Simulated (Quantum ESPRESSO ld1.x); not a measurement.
Values are calculated unless marked as measured or tabulated.
Rn41+, configuration [Ar] 3d10 4s2 4p5 4d9 4f1 (not the ground configuration).

Code: ld1.x of Quantum ESPRESSO 7.5. Model: scalar-relativistic Kohn-Sham, revPBE, spin-unpolarised, spherical densities, point nucleus.

Energy parts (hartree):
total: -22508.176
kinetic: 25982.806
electron-nucleus: -53422.761
Hartree: 5278.066
exchange-correlation: -346.286

Orbitals (lengths in bohr, moments of r in powers of bohr; r(90%) holds 90 % of the orbital's charge):
\begin{tabular}{lrrr}
orbital & occ. & eigenvalue (hartree) & r(90%) \\ \hline
1s & 2 & -3691.7652 & 0.0277 \\
2s & 2 & -726.3017 & 0.0985 \\
2p & 6 & -625.6302 & 0.0947 \\
3s & 2 & -227.0340 & 0.238 \\
3p & 6 & -198.4780 & 0.246 \\
3d & 10 & -171.5829 & 0.230 \\
4s & 2 & -97.2577 & 0.474 \\
4p & 5 & -87.0665 & 0.500 \\
4d & 9 & -76.5204 & 0.511 \\
4f & 1 & -66.2411 & 0.486 \\
5s & 0 & -53.2693 & 0.819 \\
5p & 0 & -48.8751 & 0.864 \\
\end{tabular}

The highest occupied level is 4f at -1802.5 eV. Summed over all electrons, <r^2> = 2.871 bohr^2, which gives a Langevin (diamagnetic) susceptibility term of -2.27 x 10^-6 cm^3/mol. The density falls to 0.001 e/bohr^3 at r = 0.99 bohr.

Cost: the run behind this took 0.81 s (wall time) on one thread (processor not recorded).
